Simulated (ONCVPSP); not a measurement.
Ta (Z = 73): ONCV pseudisation with PBE, scalar-relativistic reference atom.

Input for ONCVPSP 4.0.1:

```
# ATOM AND REFERENCE CONFIGURATION
# atsym  z   nc   nv     iexc    psfile
  Ta 73.00   12    2        4      upf
#
#   n    l    f
    1    0    2.00
    2    0    2.00
    2    1    6.00
    3    0    2.00
    3    1    6.00
    3    2   10.00
    4    0    2.00
    4    1    6.00
    4    2   10.00
    4    3   14.00
    5    0    2.00
    5    1    6.00
    5    2    3.00
    6    0    1.00
#
# PSEUDOPOTENTIAL AND OPTIMIZATION
# lmax
    3
#
#   l,   rc,      ep,       ncon, nbas, qcut
    0    2.00    0.00    3    6    3.40
    1    2.95    0.04    3    6    3.20
    2    2.80    0.00    4    8    6.80
    3    2.15    0.03    4    9    5.10
#
# LOCAL POTENTIAL
# lloc, lpopt,  rc(5),   dvloc0
    0    5    2.00    0.00
#
# VANDERBILT-KLEINMAN-BYLANDER PROJECTORs
# l, nproj, debl
    0    0    2.90
    1    2    3.00
    2    2    0.30
    3    2    1.10
#
# MODEL CORE CHARGE
# icmod, fcfact, rcfact
    3    5.00    1.30
#
# LOG DERIVATIVE ANALYSIS
# epsh1, epsh2, depsh
   -2.00    5.00    0.02
#
# OUTPUT GRID
# rlmax, drl
    6.00    0.01
#
# TEST CONFIGURATIONS
# ncnf
    4
# nvcnf
#   n    l    f
    2
    5    2    3.00
    6    0    2.00
#
    2
    5    2    3.00
    6    0    0.00
#
    2
    5    2    2.00
    6    0    0.00
#
    2
    5    2    3.50
    6    0    1.50
#
```

Command:

```bash
oncvpsp.x < Ta.dat > Ta.out
```

Resulting log (shortened: citation, most of the input echo, consistency checks and plot data are left out):

```
ONCVPSP  (Optimized Norm-Conservinng Vanderbilt PSeudopotential)
scalar-relativistic version 4.0.1

#   n    l    f        energy (Ha)
    1    0    2.00    -2.4761470E+03
    2    0    2.00    -4.2564234E+02
    2    1    6.00    -3.7300315E+02
    3    0    2.00    -9.7711894E+01
    3    1    6.00    -8.2058076E+01
    3    2   10.00    -6.3805219E+01
    4    0    2.00    -2.0132954E+01
    4    1    6.00    -1.4998951E+01
    4    2   10.00    -8.4302595E+00
    4    3   14.00    -1.1725523E+00
    5    0    2.00    -2.9475240E+00
    5    1    6.00    -1.7133395E+00
    5    2    3.00    -3.8537274E-01
    6    0    1.00    -4.2703163E-01

Reference configufation results
  iterations    33
  all-electron total energy (Ha)   -1.56042480D+04

Begin loop to  construct optimized pseudo wave functions
and semi-local pseudopoentials for all angular momenta

Calculating optimized projector #   1

 for l=   0

    Fraction of norm inside rc  0.123617
    Optimizing pswf for qcut=   3.41 a_B^-1,  ecut=   5.81 Ha
    Residual kinetic energy error=  9.50D-04 Ha
 ERROR pspot:  first pseudo wave function has node,          program will stop
 ERROR pspot: try changing psp parameters for this l
```

The run stopped because the optimised pseudo-wave of the first projector has a node, so the radial equation cannot be inverted for a potential.

The run took about 0.31 s on one core of a shared server CPU.
